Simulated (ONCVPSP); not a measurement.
**astatine (At): one change to an ONCV potential, before and after**

* Element: At
* Generator: ONCVPSP 4.0.1
* Type: optimised norm-conserving Vanderbilt (ONCV)
* Functional: LDA (Perdew-Wang 92)
* Relativity: scalar-relativistic
* Frozen core: [Kr] 4d10 4f14
* Valence charge: 25
* Reference configuration: 5s2 5p6 5d10 6s2 6p5
* Partial waves: 5s+6s: rc 1.50 bohr, ncon 3, nbas 6, qcut 10.4 1/bohr, 2 projectors; 5p+6p: rc 1.60 bohr, ncon 4, nbas 7, qcut 10 1/bohr, 2 projectors; 5d: rc 1.05 bohr, ncon 4, nbas 8, qcut 8.6 1/bohr, 2 projectors, debl 0.6 Ha
* Local potential: polynomial inside 0.65 bohr (lpopt 5, dvloc0 0 Ha)
* Core correction: Teter function, fcfact 5, rcfact 1.1

In the d channel the program set the typed energies aside and used -1.460, 0.250 Ha.

Change: local potential polynomial inside 0.95 bohr (lpopt 4, dvloc0 0 Ha).

Cutoffs: the cutoffs (Ha) at which the residual kinetic energy of the hardest occupied pseudo-wave falls to 1 and 0.1 mHa per electron; they do not see the model core or the augmentation charge, which bear on the density cutoff. Errors are all-electron minus pseudo energies relative to the spin-unpolarised reference configuration.

How do hardness, ghosts and transferability respond?

The potential gets neither clearly harder nor softer (33 Ha and 165 Ha → 33 Ha and 165 Ha); the bound ghost in p, s disappears; the errors of the 4 common tests hardly move. In the separable form a ghost depends on how the local part lies against the semilocal potential of the channel, so the choice of the local part can create or remove one.

```csv
quantity,base,changed
"cutoff, loose",33 Ha,33 Ha
"cutoff, tight",165 Ha,165 Ha
bound ghosts,"s, p",none
GHOST(+) flags under 300 eV,none,s at 256.0 eV
"error for 5s2 5p6 5d10 6s2 6p4, meV [ΔE 10.69 eV]",-5.0,-5.1
"error for 5s2 5p6 5d10 6s2 6p3, meV [ΔE 29.64 eV]",-15,-15
"error for 5s2 5p6 5d10 6s2 6p2, meV [ΔE 57.59 eV]",-30,-30
"error for 5s2 5p5 5d10 6s2 6p5, meV [ΔE 124.75 eV]",-316,-297
s: phases at 1.53 bohr within 0.05 rad from the reference energy up to (Ha; the scan ends near 5),to the end of the scan,to the end of the scan
p: phases at 1.62 bohr within 0.05 rad from the reference energy up to (Ha; the scan ends near 5),to the end of the scan,to the end of the scan
d: phases at 1.07 bohr within 0.05 rad from the reference energy up to (Ha; the scan ends near 5),to the end of the scan,to the end of the scan
"rms error of d²Exc/dni dnj with the model core, mHa",1.99,1.99
```

 A true bound ghost makes a file unfit for plane-wave use even where its test errors are small: the radial tests pick states by their node count and pass the ghost by.

Cost: two timed runs behind this took 3.5 s of wall time each, on one thread (processor not recorded).
